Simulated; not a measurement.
Reactions of C2H5NOSi (`CO[SiH2]C#N`).

Gas-phase electronic energies from the program, PBE0-D4/def2-TZVP geometries. CBS: MP2 limit from def2 TZ/QZ plus the TZ coupled-cluster correction, frozen cores. This one scheme is used for every species, atoms too. DFT in def2-TZVPP. No spin–orbit coupling; open shells (•) take unrestricted orbitals. Spin–orbit coupling would lower the free atoms: a little for Cl. For Ga outer-core shells are correlated without core-valence functions, so the limit isn't a true one: a few kJ/mol of doubt a bond, and 10 to 20 or more in all where bonds break to atoms. Scalar relativity is left out up to krypton. One conformer a species, not always the lowest.

| reaction | B2PLYP (kJ/mol) |
| --- | --- |
| `CO[SiH2]C#N` + `[GaH3]` → `N#C[SiH2][GaH2]` + CH₃OH | 79 |
| `CO[SiH2]C#N` + Cl• → `CO[SiH]C#N`• + HCl | -38 |
| `CO[SiH2]C#N` + `OCO` → `N#COCO` + `CO[SiH3]` | 129 |
| `CO[SiH2]C#N` + `BO` → `CO[SiH2]BO` + `C#N` | 69 |
| `CO[SiH2]C#N` + `O[SiH3]` → `CO[SiH2]O[SiH3]` + `C#N` | -83 |
| `CO[SiH2]C#N` + CH₃NH₂ → `CN[SiH2]OC` + `C#N` | -19 |
| `CO[SiH2]C#N` + `[CH3]`• → `CO[SiH]C#N`• + CH₄ | -64 |
| `CO[SiH2]C#N` + H–F → `CO[SiH2]F` + `C#N` | -112 |
| `CO[SiH2]C#N` + `CC(=O)O` → `CO[SiH2]OC(C)=O` + `C#N` | -50 |
| `CO[SiH2]C#N` + `[SiH3]Cl` → `N#C[SiH2]Cl` + `CO[SiH3]` | 15 |

Task: Give the CCSD(T)/CBS values in the same order. (Estimate.)

Result: the program gave: 74, -37, 141, 65, -85, -22, -59, -106, -54, 15 kJ/mol.

Largest T1 diagnostic: 0.019, for `CO[SiH]C#N`•.

Wall times of runs on species here (2 to 15 atoms): PBE0-D4/def2-TZVPP single point (24 runs), 0.15 to 6.5 s each on 2 to 4 threads, plus one NVIDIA H100 GPU for 2 of the runs; PBE0-D4/def2-TZVP vibrational analysis (20 runs), 1.2 s to 3.3 min each on 2 to 4 threads, plus one NVIDIA H100 GPU for one of the runs. They ran on various AMD EPYC and Arm Neoverse processors (where recorded). Some hosts and some GPUs were shared, and the program was a development build.
